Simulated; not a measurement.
def2 core potentials replace the inner electrons of In.

Species: InSi28H36 (central Si replaced) (charge 0, multiplicity 2).

Calculation: PBE-D3(BJ)/def2-SVP run with an electronic-structure code. No frequencies were computed at this level.

Input:
```yaml
crystal:
  periodic: [false, false, false]
  atoms:
    - { symbol: In, position_ang: [0.0199, -0.0264, 0.0042] }
    - { symbol: Si, position_ang: [-1.3637, -1.3629, 1.3553] }
    - { symbol: Si, position_ang: [-1.3782, 1.3544, -1.3662] }
    - { symbol: Si, position_ang: [1.3902, -1.3561, -1.361] }
    - { symbol: Si, position_ang: [1.3542, 1.35, 1.3469] }
    - { symbol: Si, position_ang: [-2.7194, -2.711, -0.0024] }
    - { symbol: Si, position_ang: [-2.7059, -0.0028, -2.7148] }
    - { symbol: Si, position_ang: [-2.7001, 0.0046, 2.7099] }
    - { symbol: Si, position_ang: [-2.7174, 2.7196, 0.0193] }
    - { symbol: Si, position_ang: [-0.0032, -2.7183, -2.705] }
    - { symbol: Si, position_ang: [-0.0094, -2.7187, 2.7238] }
    - { symbol: Si, position_ang: [0.0053, 2.7151, -2.7083] }
    - { symbol: Si, position_ang: [-0.0288, 2.7244, 2.7054] }
    - { symbol: Si, position_ang: [2.6978, -2.7131, 0.007] }
    - { symbol: Si, position_ang: [2.71, -0.0116, -2.7147] }
    - { symbol: Si, position_ang: [2.7139, 0.0132, 2.7225] }
    - { symbol: Si, position_ang: [2.7164, 2.7253, -0.0021] }
    - { symbol: Si, position_ang: [-4.0823, -1.3525, -1.3517] }
    - { symbol: Si, position_ang: [-4.0752, 1.3488, 1.3598] }
    - { symbol: Si, position_ang: [-1.383, -4.0664, -1.3526] }
    - { symbol: Si, position_ang: [-1.3744, -1.3577, -4.0822] }
    - { symbol: Si, position_ang: [-1.3505, 1.3363, 4.0633] }
    - { symbol: Si, position_ang: [-1.3509, 4.0832, 1.3359] }
    - { symbol: Si, position_ang: [1.352, -4.07, 1.3514] }
    - { symbol: Si, position_ang: [1.3729, -1.3702, 4.076] }
    - { symbol: Si, position_ang: [1.3465, 1.3707, -4.0727] }
    - { symbol: Si, position_ang: [1.3533, 4.0545, -1.3407] }
    - { symbol: Si, position_ang: [4.0795, -1.3508, 1.3689] }
    - { symbol: Si, position_ang: [4.0755, 1.3503, -1.3655] }
    - { symbol: H, position_ang: [-3.5665, -3.5451, 0.8283] }
    - { symbol: H, position_ang: [-3.5644, 0.8389, -3.5557] }
    - { symbol: H, position_ang: [-3.5527, -0.8563, 3.5406] }
    - { symbol: H, position_ang: [-3.5585, 3.5692, -0.8354] }
    - { symbol: H, position_ang: [0.8446, -3.5619, -3.555] }
    - { symbol: H, position_ang: [-0.8459, -3.5506, 3.55] }
    - { symbol: H, position_ang: [-0.8421, 3.556, -3.5525] }
    - { symbol: H, position_ang: [0.8447, 3.5826, 3.5729] }
    - { symbol: H, position_ang: [3.5724, -3.5792, -0.8463] }
    - { symbol: H, position_ang: [3.5513, -0.8384, -3.5807] }
    - { symbol: H, position_ang: [3.5692, 0.8528, 3.5449] }
    - { symbol: H, position_ang: [3.5476, 3.5491, 0.8434] }
    - { symbol: H, position_ang: [-4.9095, -2.1808, -2.2024] }
    - { symbol: H, position_ang: [-4.9083, -0.5138, -0.497] }
    - { symbol: H, position_ang: [-4.9085, 0.5274, 0.5038] }
    - { symbol: H, position_ang: [-4.9179, 2.1915, 2.2155] }
    - { symbol: H, position_ang: [-2.1944, -4.9193, -2.205] }
    - { symbol: H, position_ang: [-0.5102, -4.9233, -0.5239] }
    - { symbol: H, position_ang: [-2.1961, -2.1766, -4.9179] }
    - { symbol: H, position_ang: [-0.5207, -0.5271, -4.9288] }
    - { symbol: H, position_ang: [-2.1957, 2.2081, 4.9155] }
    - { symbol: H, position_ang: [-0.5118, 0.5149, 4.9168] }
    - { symbol: H, position_ang: [-2.2162, 4.91, 2.2015] }
    - { symbol: H, position_ang: [-0.5229, 4.9098, 0.5064] }
    - { symbol: H, position_ang: [0.5107, -4.9077, 0.5105] }
    - { symbol: H, position_ang: [2.1984, -4.9081, 2.2069] }
    - { symbol: H, position_ang: [0.531, -0.5363, 4.924] }
    - { symbol: H, position_ang: [2.1951, -2.1999, 4.9238] }
    - { symbol: H, position_ang: [0.5249, 0.5241, -4.9139] }
    - { symbol: H, position_ang: [2.216, 2.1968, -4.9169] }
    - { symbol: H, position_ang: [0.522, 4.9091, -0.493] }
    - { symbol: H, position_ang: [2.2101, 4.9364, -2.2007] }
    - { symbol: H, position_ang: [4.9111, -2.1996, 2.2078] }
    - { symbol: H, position_ang: [4.909, -0.5116, 0.5144] }
    - { symbol: H, position_ang: [4.9311, 0.5071, -0.5041] }
    - { symbol: H, position_ang: [4.9085, 2.19, -2.2075] }
basis:
  gaussian: { orbitals: def2-svp }
hamiltonian:
  xc: pbe
  dispersion: d3bj
relax:
  max_steps: 150
  f_tol: 0.02
scf:
  lower_state_search: light
magnetization:
  spin_polarized: true
  initial_magnetization: 1
```

Output:

```
[...]
these checks for a lower state are left out or cut short: starts, cluster_reference, orbital_swaps, neighbouring_geometries, increment
7892 factors; their error is unknown
mean field -226158.33394986 eV, -8311.1654770326 hartree, gradient 2.2e-5 eV, S^2 0.751847; 0 other end points of the search recorded, 0 dependent functions left out
reference -226158.33404902 eV, -8311.1654806768 hartree; 225, 224 occupied and 485, 486 virtual orbitals, 7892 factors
relax step   3: F+E_penalty+E_count = -226163.50551983 eV  Δ(F+E_penalty+E_count) = -7.206e-1 eV  max|allowed force component| = 3.640e-1 eV/Å  Δτ_max = 0.2000 Å  (51 SCF iters, accepted)
these checks for a lower state are left out or cut short: starts, cluster_reference, orbital_swaps, neighbouring_geometries, increment
7892 factors; their error is unknown
mean field -226158.63975702 eV, -8311.1767152387 hartree, gradient 2.3e-5 eV, S^2 0.752058; 0 other end points of the search recorded, 0 dependent functions left out
reference -226158.63985619 eV, -8311.1767188831 hartree; 225, 224 occupied and 485, 486 virtual orbitals, 7892 factors
relax step   4: F+E_penalty+E_count = -226163.75327389 eV  Δ(F+E_penalty+E_count) = -2.478e-1 eV  max|allowed force component| = 2.049e-1 eV/Å  Δτ_max = 0.1941 Å  (47 SCF iters, accepted)
these checks for a lower state are left out or cut short: starts, cluster_reference, orbital_swaps, neighbouring_geometries, increment
7892 factors; their error is unknown
mean field evaluation 160: about -226158.6612 eV, gradient 2.6e-4 eV
mean field -226158.66116680 eV, -8311.1775020335 hartree, gradient 1.4e-5 eV, S^2 0.752827; 0 other end points of the search recorded, 0 dependent functions left out
reference -226158.66126535 eV, -8311.1775056553 hartree; 225, 224 occupied and 485, 486 virtual orbitals, 7892 factors
relax step   5: F+E_penalty+E_count = -226163.76065653 eV  Δ(F+E_penalty+E_count) = -7.383e-3 eV  max|allowed force component| = 2.531e-1 eV/Å  Δτ_max = 0.1396 Å  (53 SCF iters, accepted)
these checks for a lower state are left out or cut short: starts, cluster_reference, orbital_swaps, neighbouring_geometries, increment
7892 factors; their error is unknown
mean field -226158.67037114 eV, -8311.1778402868 hartree, gradient 1.4e-5 eV, S^2 0.752653; 0 other end points of the search recorded, 0 dependent functions left out
reference -226158.67046921 eV, -8311.1778438908 hartree; 225, 224 occupied and 485, 486 virtual orbitals, 7892 factors
relax step   6: F+E_penalty+E_count = -226163.77584771 eV  Δ(F+E_penalty+E_count) = -1.519e-2 eV  max|allowed force component| = 5.713e-1 eV/Å  Δτ_max = 0.1546 Å  (50 SCF iters, accepted)
these checks for a lower state are left out or cut short: starts, cluster_reference, orbital_swaps, neighbouring_geometries, increment
7892 factors; their error is unknown
mean field -226158.72710824 eV, -8311.1799253369 hartree, gradient 2.2e-5 eV, S^2 0.752696; 0 other end points of the search recorded, 0 dependent functions left out
reference -226158.72720658 eV, -8311.1799289506 hartree; 225, 224 occupied and 485, 486 virtual orbitals, 7892 factors
relax step   7: F+E_penalty+E_count = -226163.83450426 eV  Δ(F+E_penalty+E_count) = -5.866e-2 eV  max|allowed force component| = 5.768e-2 eV/Å  Δτ_max = 0.0821 Å  (47 SCF iters, accepted)
these checks for a lower state are left out or cut short: starts, cluster_reference, orbital_swaps, neighbouring_geometries, increment
7892 factors; their error is unknown
mean field -226158.73116535 eV, -8311.1800744327 hartree, gradient 2.2e-5 eV, S^2 0.752740; 0 other end points of the search recorded, 0 dependent functions left out
reference -226158.73126364 eV, -8311.1800780451 hartree; 225, 224 occupied and 485, 486 virtual orbitals, 7892 factors
relax step   8: F+E_penalty+E_count = -226163.83899010 eV  Δ(F+E_penalty+E_count) = -4.486e-3 eV  max|allowed force component| = 4.786e-2 eV/Å  Δτ_max = 0.0233 Å  (45 SCF iters, accepted)
these checks for a lower state are left out or cut short: starts, cluster_reference, orbital_swaps, neighbouring_geometries, increment
7892 factors; their error is unknown
mean field evaluation 192: about -226158.7365 eV, gradient 1.1e-3 eV
mean field -226158.73654885 eV, -8311.1802722729 hartree, gradient 1.7e-5 eV, S^2 0.752812; 0 other end points of the search recorded, 0 dependent functions left out
reference -226158.73664701 eV, -8311.1802758802 hartree; 225, 224 occupied and 485, 486 virtual orbitals, 7892 factors
relax step   9: F+E_penalty+E_count = -226163.84583716 eV  Δ(F+E_penalty+E_count) = -6.847e-3 eV  max|allowed force component| = 7.765e-2 eV/Å  Δτ_max = 0.0616 Å  (48 SCF iters, accepted)
these checks for a lower state are left out or cut short: starts, cluster_reference, orbital_swaps, neighbouring_geometries, increment
7892 factors; their error is unknown
mean field -226158.73909387 eV, -8311.1803658007 hartree, gradient 2.1e-5 eV, S^2 0.752805; 0 other end points of the search recorded, 0 dependent functions left out
reference -226158.73919203 eV, -8311.1803694079 hartree; 225, 224 occupied and 485, 486 virtual orbitals, 7892 factors
relax step  10: F+E_penalty+E_count = -226163.84894374 eV  Δ(F+E_penalty+E_count) = -3.107e-3 eV  max|allowed force component| = 4.822e-2 eV/Å  Δτ_max = 0.0182 Å  (44 SCF iters, accepted)
these checks for a lower state are left out or cut short: starts, cluster_reference, orbital_swaps, neighbouring_geometries, increment
7892 factors; their error is unknown
mean field -226158.74081052 eV, -8311.1804288862 hartree, gradient 1.8e-5 eV, S^2 0.752794; 0 other end points of the search recorded, 0 dependent functions left out
reference -226158.74090867 eV, -8311.1804324932 hartree; 225, 224 occupied and 485, 486 virtual orbitals, 7892 factors
relax step  11: F+E_penalty+E_count = -226163.85109108 eV  Δ(F+E_penalty+E_count) = -2.147e-3 eV  max|allowed force component| = 2.100e-2 eV/Å  Δτ_max = 0.0236 Å  (44 SCF iters, accepted)
these checks for a lower state are left out or cut short: starts, cluster_reference, orbital_swaps, neighbouring_geometries, increment
7892 factors; their error is unknown
mean field -226158.74124387 eV, -8311.1804448117 hartree, gradient 1.8e-5 eV, S^2 0.752796; 0 other end points of the search recorded, 0 dependent functions left out
reference -226158.74134201 eV, -8311.1804484183 hartree; 225, 224 occupied and 485, 486 virtual orbitals, 7892 factors
relax step  12: F+E_penalty+E_count = -226163.85147502 eV  Δ(F+E_penalty+E_count) = -3.839e-4 eV  max|allowed force component| = 1.293e-2 eV/Å  Δτ_max = 0.0105 Å  (41 SCF iters, accepted)
7892 factors; their error is unknown
mean field evaluation 224: about -226145.6715 eV, gradient 4.5e1 eV
mean field evaluation 256: about -226158.1717 eV, gradient 5.0e0 eV
mean field -226158.74124387 eV, -8311.1804448117 hartree, gradient 1.8e-5 eV, S^2 0.752796; 7 other end points of the search recorded, 0 dependent functions left out
reference -226158.74134201 eV, -8311.1804484183 hartree; 225, 224 occupied and 485, 486 virtual orbitals, 7892 factors
Total energy: -226163.85157316 eV, -8311.3682459491 hartree
Atom 0 at    -0.002433     0.003149     0.215435 Å, force    -0.002523    -0.012137     0.012927 eV/Å
Atom 1 at    -1.530431    -1.528590     1.568310 Å, force     0.002439     0.002621    -0.004721 eV/Å
Atom 2 at    -1.377720     1.374886    -1.574909 Å, force    -0.001340     0.009032    -0.007332 eV/Å
Atom 3 at     1.375895    -1.373909    -1.572432 Å, force     0.007586    -0.001535     0.000036 eV/Å
Atom 4 at     1.531110     1.527069     1.567980 Å, force     0.005118     0.004548    -0.001866 eV/Å
Atom 5 at    -2.798332    -2.791768     0.043810 Å, force     0.002228    -0.001153     0.001768 eV/Å
Atom 6 at    -2.765775    -0.055748    -2.815388 Å, force    -0.002359     0.000211     0.000708 eV/Å
Atom 7 at    -2.790059    -0.026828     2.865669 Å, force     0.003815    -0.007039     0.004539 eV/Å
Atom 8 at    -2.634601     2.632732     0.002882 Å, force    -0.005964     0.005202    -0.011152 eV/Å
Atom 9 at    -0.054228    -2.762297    -2.811741 Å, force    -0.004756    -0.002152     0.004678 eV/Å
Atom 10 at    -0.030610    -2.795077     2.861131 Å, force     0.001503     0.004794     0.000982 eV/Å
Atom 11 at     0.054903     2.764216    -2.812593 Å, force    -0.000901    -0.000628     0.003778 eV/Å
Atom 12 at     0.031594     2.793764     2.860777 Å, force     0.003166    -0.003424     0.004214 eV/Å
Atom 13 at     2.634357    -2.633455     0.001871 Å, force    -0.004424     0.000605    -0.002663 eV/Å
Atom 14 at     2.764731     0.056055    -2.812083 Å, force     0.000403    -0.000781     0.002969 eV/Å
Atom 15 at     2.791902     0.026081     2.865064 Å, force    -0.003768    -0.003558     0.001807 eV/Å
Atom 16 at     2.796847     2.792855     0.043915 Å, force     0.000609    -0.000075     0.003077 eV/Å
Atom 17 at    -4.074654    -1.493946    -1.467893 Å, force    -0.005565     0.002085    -0.002622 eV/Å
Atom 18 at    -4.031758     1.418140     1.474142 Å, force    -0.001238     0.006522    -0.000916 eV/Å
Atom 19 at    -1.501027    -4.067468    -1.469457 Å, force     0.000584    -0.009129    -0.005765 eV/Å
Atom 20 at    -1.507076    -1.508659    -4.182176 Å, force     0.003559     0.004593    -0.008172 eV/Å
Atom 21 at    -1.462042     1.468492     4.134138 Å, force    -0.003325     0.007118     0.003592 eV/Å
Atom 22 at    -1.418182     4.032226     1.470443 Å, force    -0.004549    -0.000521     0.002383 eV/Å
Atom 23 at     1.416716    -4.032349     1.467860 Å, force     0.001957    -0.010669    -0.006560 eV/Å
Atom 24 at     1.466322    -1.472117     4.132356 Å, force    -0.001718     0.004897     0.008659 eV/Å
Atom 25 at     1.510496     1.509961    -4.180781 Å, force     0.000863     0.002136    -0.008291 eV/Å
Atom 26 at     1.497151     4.070116    -1.465726 Å, force     0.003397     0.003909    -0.006121 eV/Å
Atom 27 at     4.031622    -1.421983     1.474402 Å, force     0.007643     0.008473    -0.010451 eV/Å
Atom 28 at     4.074557     1.495324    -1.467010 Å, force     0.004273    -0.001306    -0.001215 eV/Å
Atom 29 at    -3.755741    -3.748547     0.720736 Å, force     0.003802     0.001558    -0.001096 eV/Å
Atom 30 at    -3.690629     0.767293    -3.686199 Å, force     0.004250    -0.000874     0.002603 eV/Å
Atom 31 at    -3.744285    -0.713445     3.817658 Å, force    -0.000561    -0.000090     0.001576 eV/Å
Atom 32 at    -3.529963     3.526312    -0.835805 Å, force     0.005723    -0.005158     0.000333 eV/Å
Atom 33 at     0.772123    -3.687514    -3.678859 Å, force    -0.003086     0.000503     0.001263 eV/Å
Atom 34 at    -0.717968    -3.751020     3.810971 Å, force     0.000642    -0.000377    -0.001098 eV/Å
Atom 35 at    -0.767907     3.690722    -3.681651 Å, force     0.001206    -0.002023     0.000859 eV/Å
Atom 36 at     0.720800     3.750444     3.808651 Å, force    -0.002130    -0.001367     0.001047 eV/Å
Atom 37 at     3.525725    -3.525223    -0.842606 Å, force    -0.002033     0.002538     0.003111 eV/Å
Atom 38 at     3.687194    -0.771500    -3.680782 Å, force     0.000504     0.001749    -0.000602 eV/Å
Atom 39 at     3.746298     0.712029     3.817532 Å, force    -0.000461    -0.000387    -0.001649 eV/Å
Atom 40 at     3.751563     3.751037     0.722515 Å, force    -0.000408    -0.002804    -0.001199 eV/Å
Atom 41 at    -4.693846    -2.481139    -2.431389 Å, force     0.001437     0.000558    -0.000044 eV/Å
Atom 42 at    -5.200189    -0.748072    -0.804920 Å, force     0.003658    -0.001701    -0.000755 eV/Å
Atom 43 at    -5.149858     0.716843     0.752792 Å, force     0.005723     0.003395    -0.000775 eV/Å
Atom 44 at    -4.651336     2.474415     2.360333 Å, force     0.001245    -0.002211     0.000536 eV/Å
Atom 45 at    -2.488597    -4.675952    -2.439711 Å, force     0.001368    -0.000284     0.002892 eV/Å
Atom 46 at    -0.763574    -5.200823    -0.810488 Å, force    -0.002026     0.003226     0.001957 eV/Å
Atom 47 at    -2.469199    -2.476071    -4.829795 Å, force    -0.000147     0.002835     0.003057 eV/Å
Atom 48 at    -0.773428    -0.775012    -5.272327 Å, force    -0.003292    -0.000919     0.003544 eV/Å
Atom 49 at    -2.439695     2.447446     4.744858 Å, force     0.000514    -0.001804     0.000305 eV/Å
Atom 50 at    -0.761755     0.770701     5.268858 Å, force    -0.001344     0.000232    -0.004199 eV/Å
Atom 51 at    -2.473032     4.649149     2.360385 Å, force     0.002837    -0.001286    -0.001184 eV/Å
Atom 52 at    -0.721940     5.152314     0.747334 Å, force    -0.002811    -0.005832    -0.001271 eV/Å
Atom 53 at     0.715974    -5.144761     0.737559 Å, force     0.000846    -0.000936     0.002224 eV/Å
Atom 54 at     2.470187    -4.658102     2.353474 Å, force    -0.005904     0.003006    -0.001538 eV/Å
Atom 55 at     0.766232    -0.773334     5.266338 Å, force     0.000169    -0.001300     0.002001 eV/Å
Atom 56 at     2.444746    -2.450005     4.743747 Å, force    -0.002728     0.001105    -0.002780 eV/Å
Atom 57 at     0.782040     0.776850    -5.274683 Å, force    -0.001016     0.003740     0.003814 eV/Å
Atom 58 at     2.477520     2.476171    -4.823579 Å, force    -0.005370    -0.003204     0.003910 eV/Å
Atom 59 at     0.756466     5.197506    -0.800192 Å, force    -0.000126    -0.003770    -0.001146 eV/Å
Atom 60 at     2.483929     4.687241    -2.431474 Å, force    -0.004010    -0.002507     0.002397 eV/Å
Atom 61 at     4.653658    -2.477292     2.359820 Å, force    -0.002719     0.001273     0.001306 eV/Å
Atom 62 at     5.146796    -0.720624     0.749028 Å, force     0.002217    -0.001998     0.001269 eV/Å
Atom 63 at     5.200120     0.749845    -0.803810 Å, force    -0.002192     0.002732     0.000869 eV/Å
Atom 64 at     4.692699     2.481350    -2.432316 Å, force    -0.000488    -0.000253     0.000190 eV/Å
Dipole moment:     0.000716    -0.000377    -0.187037 e Å
```

Cost: about 2.3 core-hours (a rough figure).
